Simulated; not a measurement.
Minus the highest occupied eigenvalue (eV) across the periodic table, ions of charge +2 in their NIST ground configurations, period by period with the f blocks last; some elements are not shown. Method: Dirac Kohn-Sham, PBE, spin-unpolarised, spherical densities, finite nucleus; open shells are shared between the two j in proportion to 2j + 1; Fermi nuclear charge, rms radius of each element as measured or else 0.836 A^(1/3) + 0.57 fm; computed with a radial shooting solver on a logarithmic mesh with Libxc functionals.

Be 132.28  B 31.475  C 40.378  N 37.501  O 43.223  F 48.972  Ne 54.775
Mg 66.603  Al 23.747  Si 28.535  P 24.248  S 27.939  Cl 31.629  Ar 35.346
K 39.109  Ca 42.926  Sc 17.898  Ti 19.660  V 21.289  Cr 22.818  Mn 24.268  Fe 25.653  Co 26.984  Ni 28.266  Cu 29.506  Zn 30.709  Ga 26.067  Ge 29.246  As 22.536  Se 25.294  Br 28.012  Kr 30.714
Rb 33.416  Sr 36.129  Zr 17.236  Nb 19.018  Mo 20.724  Tc 22.376  Ru 23.985  Rh 25.561  Pd 27.112  Ag 28.641  Cd 30.153  In 23.667  Sn 26.085  Sb 19.808  Te 21.968  I 24.075  Xe 26.148
Cs 28.201  Ba 30.244  Lu 17.574  Hf 16.468  Ta 18.026  W 19.542  Re 21.019  Os 22.464  Ir 23.882  Pt 25.279  Au 26.658  Hg 28.022  Tl 25.354  Pb 27.419  Bi 18.482  Po 20.296  At 22.053  Rn 23.766
Fr 25.444  Ra 27.097  Lr 18.211  Rf 20.274  Db 18.049  Sg 19.449  Bh 20.805  Hs 22.127
La 14.592  Ce 12.817  Pr 13.680  Nd 14.386  Pm 14.972  Sm 15.458  Eu 15.862  Gd 15.025  Tb 16.460  Dy 16.670  Ho 16.828  Er 16.939  Tm 17.006  Yb 17.033
Ac 14.631  Th 13.307  Pa 13.719  U 12.922  Np 13.809  Pu 14.632  Am 15.401  Cm 16.123  Bk 16.804  Cf 17.446  Es 18.052  Fm 18.625  Md 19.167  No 19.677

Time and hardware: 103 timed runs behind this needed 0.02 to 2.5 s of wall time each (median 0.1 s), on one thread (processor not recorded).
